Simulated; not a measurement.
Reactions of `CC(C)BS`.

Gas-phase electronic energies from the program, PBE0-D4/def2-TZVP geometries. CCSD(T)/CBS adds triple-zeta CCSD(T) − MP2 to the extrapolated MP2 energy (def2 sets, frozen cores). This one scheme is used for every species. Functionals use def2-TZVPP. Triplets are unrestricted, without spin–orbit coupling. One conformer a species, not always the lowest.

```csv
reaction,CCSD(T)/CBS(def2) (kcal/mol)
`CC(C)BS` + `[OH][AlH][Cl]` → `SB[O][AlH][Cl]` + `CCC`,-29.4
`CC(C)BS` → `[CH2]` (triplet) + `CCBS`,103.9
`CC(C)BS` + HCl → `CC(C)BCl` + H₂S,?
`CC(C)BS` → `CCBSC`,1.7
`CC(C)BS` + `[OH][Al]([Cl])[Cl]` → `C[O][Al]([Cl])[Cl]` + `CCBS`,?
`CC(C)BS` + CH₃SH → `CSBS` + `CCC`,-19.9
```

Q: Fill in the missing values. (An estimate is asked.)

A: The calculation gave: `CC(C)BS` + HCl → `CC(C)BCl` + H₂S: -1.1 kcal/mol; `CC(C)BS` + `[OH][Al]([Cl])[Cl]` → `C[O][Al]([Cl])[Cl]` + `CCBS`: +14.3 kcal/mol.

Largest T1 diagnostic: 0.013, for `CSBS`.

Wall-clock times of runs on species here: PBE0-D4/def2-TZVP vibrational analysis (13 runs), 1.5 s to 4.3 min each. They ran on 2 to 4 threads of various AMD EPYC, Arm Neoverse and Intel Xeon processors (where recorded). Some shared hosts; development build.
